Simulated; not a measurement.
Values are calculated unless marked as measured or tabulated.
Coulomb parameter of the 6d shell of neutral seaborgium in the model configuration [Rn] 5f14 6d4.5 7s1.5, as a second difference U = [E(n + 0.5) + E(n - 0.5) - 2 E(n)] / (0.5)^2 with all orbitals relaxed. "Bare": the charge of the atom changes with n. "Screened": the 7s shell takes up the change at fixed total charge, which measures U(6d,6d) + U(7s,7s) - 2 U(6d,7s). Code: a radial shooting solver on a logarithmic mesh with Libxc functionals. Model: scalar-relativistic Kohn-Sham, r2SCAN, spin-unpolarised, spherical densities, finite nucleus; meta-GGA in the generalised Kohn-Sham scheme; Fermi nuclear charge, rms radius 5.97 fm (estimated from 0.836 A^(1/3) + 0.57 fm).

| case | configuration | E - E(n) (eV) |
|---|---|---|
| start | [Rn] 5f14 6d4.5 7s1.5 | 0.000 |
| bare +0.5 | [Rn] 5f14 6d5 7s1.5 | -0.852 |
| bare -0.5 | [Rn] 5f14 6d4 7s1.5 | 2.614 |
| screened +0.5 | [Rn] 5f14 6d5 7s1 | 1.707 |
| screened -0.5 | [Rn] 5f14 6d4 7s2 | -1.687 |

U(bare) = 7.047 eV, U(screened by 7s) = 0.079 eV, against the Slater integral F0(6d,6d) = 10.439 eV with frozen orbitals. The step up makes a negative ion, whose loosely bound charge lowers the bare value.

Timing: 5 timed runs behind this took 0.14 to 0.38 s of wall time each (median 0.19 s), on one thread (processor not recorded).
